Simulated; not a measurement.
Dispersion coefficients C6 (hartree bohr^6) between ground-configuration atoms and ions, from the Casimir-Polder integral (3/pi) of alpha_A(iw) alpha_B(iw). Calculated with a radial shooting solver on a logarithmic mesh with Libxc functionals: scalar-relativistic Kohn-Sham, LDA (Slater exchange, Perdew-Wang correlation), spin-polarised, spherical densities, finite nucleus; Fermi nuclear charge, rms radius of each element as measured or else 0.836 A^(1/3) + 0.57 fm. Response by self-consistent Sternheimer equations with the Hartree and adiabatic LDA kernel, the relativistic mass of each level held fixed and spin-orbit coupling left out.

C6       Be     B+     C2+     N3+     O4+     F5+    Ne6+     Mg8+
Be    263.7
B+    83.87  29.14
C2+   37.09  13.55   6.503
N3+   19.61  7.400   3.630   2.058
O4+   11.61  4.485   2.236   1.282  0.8060
F5+   7.438  2.924   1.476  0.8544  0.5409  0.3651
Ne6+  5.048  2.013   1.027  0.5988  0.3813  0.2586  0.1839
Mg8+  2.629  1.071  0.5554  0.3279  0.2108  0.1440  0.1030  0.05836

Static polarisabilities (bohr^3): Be ([He] 2s2) 43.78, B+ ([He] 2s2) 10.77, C2+ ([He] 2s2) 4.249, N3+ ([He] 2s2) 2.102, O4+ ([He] 2s2) 1.191, F5+ ([He] 2s2) 0.7386, Ne6+ ([He] 2s2) 0.4891, Mg8+ ([He] 2s2) 0.2458. The combination rule 2 Ca Cb / ((alpha_b/alpha_a) Ca + (alpha_a/alpha_b) Cb) gives 2.591 for Mg8+-Be, against 2.629 from the integral.

Time and hardware: 8 timed runs behind this took 0.16 to 3.6 s of wall time each (median 0.17 s), on one thread (processor not recorded).
